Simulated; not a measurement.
Q: These are the eigenvalues of the occupied orbitals of an atom or ion with whole-number occupations (eV). Calculated with a radial shooting solver on a logarithmic mesh with Libxc functionals: scalar-relativistic Kohn-Sham, PBE, spin-unpolarised, spherical densities, finite nucleus; Fermi nuclear charge, rms radius of each element as measured or else 0.836 A^(1/3) + 0.57 fm.

1s: -112901.4
2s: -21034.50
2p: -17554.45
3s: -5300.185
3p: -4330.738
3d: -3472.389
4s: -1349.891
4p: -1032.866
4d: -707.9510
4f: -361.7814
5s: -307.0567
5p: -209.7855
5d: -105.9631
6s: -58.4495
6p: -35.2010
5f: -15.0814
6d: -13.9995

Which element is it, and in what charge state? The configuration may be excited.

A: Z = 91, protactinium, charge +2: Pa2+ in [Rn] 5f2 6d1. The list shows which subshells hold electrons but not how many an open one holds; the 1s level, -4149.1 hartree, gives Z - s = 91.1 by -(Z - s)^2/2, which with screening and relativity narrows Z to a few neighbours, and the depths of the outer levels then fix element, charge and occupations together.

Time and hardware: the run behind this took 0.24 s on one thread (processor not recorded).
